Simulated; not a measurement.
Reaction (silylene formation by 1,1-elimination): `[SiH3]CSSS` → `CSSS` + `[SiH2]`

Isolated molecules relaxed with PBE0-D4/def2-TZVP; ΔE leaves out vibrations. CBS: MP2 limit from def2 TZ/QZ plus the TZ coupled-cluster correction, frozen cores. This one scheme is used for every species. Functionals use def2-TZVPP. B3LYP here is the variant with VWN-RPA as its local correlation; programs differ in this. Each species was taken in one conformer, which may not be the lowest.

```
             level  ΔE (kJ/mol)  difference from CCSD(T)/CBS
            PBE-D4        232.7                          3.2
         r2SCAN-D4        246.7                         17.2
           PBE0-D4        239.5                         10.0
           ωB97X-V        236.5                          7.0
            B2PLYP        220.4                         -9.1
               PBE        221.6                         -7.9
            r2SCAN        243.7                         14.2
              PBE0        229.7                          0.2
             B3LYP        205.9                        -23.6
     HF/def2-TZVPP        199.4                        -30.1
   CCSD/def2-TZVPP        215.6                        -13.9
CCSD(T)/def2-TZVPP        221.9                         -7.6
     HF/def2-QZVPP        200.2                        -29.3
      HF/CBS(def2)        200.3                        -29.2
     MP2/CBS(def2)        250.8                         21.3
    CCSD/CBS(def2)        223.1                         -6.4
       CCSD(T)/CBS        229.5                            0
```

Largest T1 diagnostic among the species: 0.014.

From PBE to PBE0 (25 % exact exchange), in def2-TZVPP and without D4, ΔE moves by +8.1 kJ/mol. The D4 term adds +17.9 kJ/mol with B3LYP and +9.9 kJ/mol with PBE0; it sums over pairs of atoms, weighted by their polarisabilities, and B3LYP, whose exchange is more repulsive, gets the larger term. In def2-TZVPP, CCSD(T) changes the Hartree–Fock value by +22.5 kJ/mol (the triples alone add +6.3 kJ/mol) and MP2 changes it by +43.8 kJ/mol.

CCSD(T)/CBS has its own doubt, a few kJ/mol and more with outer-core shells, so smaller differences from it don't rank the levels.

Wall-clock times of runs on species here (3 to 11 atoms): CCSD(T)/def2-QZVPP single point, 2.1 s on 2 threads; PBE0-D4/def2-TZVPP single point (3 runs), 0.25 to 5.5 s each on 2 to 4 threads; r2SCAN-D4/def2-TZVPP single point (3 runs), 0.55 to 7.5 s each on 2 to 4 threads; MP2/def2-QZVPP single point (2 runs), 23 to 42 s each on 2 to 4 threads; PBE0-D4/def2-TZVP relaxation (3 runs), 1.3 to 60 s each on 2 to 4 threads; CCSD(T)/def2-TZVPP single point (3 runs), 0.35 s to 4.4 min each on 2 to 4 threads. The processor was Arm Neoverse V1 (where recorded). Some hosts were shared with other jobs. The program was a development build.
